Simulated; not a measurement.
Basis sets compared for NiCl2(CO)2 (NiC2Cl2O2). Charge 0, multiplicity 3. Geometry B3LYP-D4/def2-SVP. The program on 4 threads of Arm Neoverse V1 on a shared host; times are rough, and most runs start from earlier orbitals.

Cartesian coordinates in Å:
```
Ni -0.518 -0.250 -0.252
Cl -2.019 -0.520 1.316
Cl -0.232 -0.557 -2.397
C 0.017 1.646 -0.256
O 0.212 2.748 -0.397
C 0.920 -1.199 0.704
O 1.621 -1.868 1.281
```

At PBE0-D4/def2-TZVP a singlet of charge 0 lies 0.27 eV below the triplet, each at its own geometry.

```json
{"level": "PBE-D4/def2-SVP", "functions": "123", "energy (Eh)": "-2653.9698", "HOMO (eV)": "-6.12", "LUMO (eV)": "-5.56", "wall time": "2.7 s"}
{"level": "PBE-D4/def2-TZVP (with forces)", "functions": "243", "energy (Eh)": "-2654.7766", "HOMO (eV)": "-6.50", "LUMO (eV)": "-5.93", "wall time": "6 s"}
{"level": "r2SCAN-D4/def2-TZVP", "functions": "243", "energy (Eh)": "-2655.4422", "HOMO (eV)": "-6.90", "LUMO (eV)": "-5.58", "wall time": "14 s"}
{"level": "PBE0-D4/def2-SVP", "functions": "123", "energy (Eh)": "-2654.0211", "HOMO (eV)": "-7.67", "LUMO (eV)": "-3.76", "wall time": "4.6 s"}
{"level": "PBE0-D4/def2-TZVP", "functions": "243", "energy (Eh)": "-2654.8186", "HOMO (eV)": "-8.01", "LUMO (eV)": "-4.03", "wall time": "31 s"}
```

Problem. Estimate the rows for PBE-D4/def2-TZVPD, r2SCAN-D4/def2-TZVPD, PBE0-D4/def2-TZVPD.

Solution. 
```csv
level,functions,energy (Eh),HOMO (eV),LUMO (eV),wall time
PBE-D4/def2-TZVPD,294,-2654.7805,-6.59,-6.01,9 s
r2SCAN-D4/def2-TZVPD,294,-2655.4450,-6.96,-5.63,19 s
PBE0-D4/def2-TZVPD,294,-2654.8218,-8.08,-4.08,42 s
```
